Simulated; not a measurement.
Total energies of BCl2Et (C2H5BCl2) from the program at r2SCAN-D4/def2-TZVPD, gas phase (1 Eh = 27.2114 eV = 2625.5 kJ/mol). The reference geometry is relaxed at r2SCAN-D4/def2-SVP.

```xyz
10

B     0.7784   -1.0093    0.5103
Cl    1.9092   -1.7344   -0.6310
Cl    1.2645   -0.9174    2.2014
C    -0.5645   -0.3832    0.0185
C    -0.3222    1.0706   -0.4370
H    -1.3138   -0.3964    0.8272
H    -0.9682   -0.9675   -0.8256
H    -1.2561    1.5335   -0.7920
H     0.0646    1.6893    0.3884
H     0.4082    1.1147   -1.2603
```

```
                 state   geometry  energy (Eh)
      charge 0 singlet  reference  -1024.50435
     charge -1 doublet  reference  -1024.49474
 free B atom (doublet)          –    -24.63682
free Cl atom (doublet)          –   -460.11735
 free C atom (triplet)          –    -37.83299
 free H atom (doublet)          –     -0.49993
```

Q: Work out the vertical electron affinity, to the doublet.

A: E(charge 0 singlet) − E(charge -1 doublet) = -1024.50435 − (-1024.49474) = -0.00961 Eh = -0.26 eV; negative, so the extra electron isn't bound.

Q: What is the binding energy per atom against free atoms?

A: Atoms: 1 × (-24.63682) + 2 × (-460.11735) + 2 × (-37.83299) + 5 × (-0.49993) = -1023.03715 Eh. Binding: -1023.03715 − (-1024.50435) = 1.46720 Eh = 39.92 eV, or 3.99 eV for each of 10 atoms (no zero-point energy, no counterpoise term).

At r2SCAN-D4/def2-TZVPD the highest occupied level of the charge -1 doublet lies above zero (up to 2.52 eV). By energy differences it is unbound by 0.26 eV (vertical, against the charge 0 singlet, at r2SCAN-D4/def2-TZVPD) and held by the finite basis.

Run times: of two timed runs behind this (r2SCAN-D4/def2-TZVPD single point; inputs of 10 atoms), the shorter took 8 s of wall time and the longer 16 s, on 4 threads of Intel Xeon at 2.5 GHz. Launch command: `dft run in.yaml --threads 4 --pin off --events-out ev --progress --plain --max-ram 3916MiB`. The hosts were shared, so the times are rough. The program was a development build.
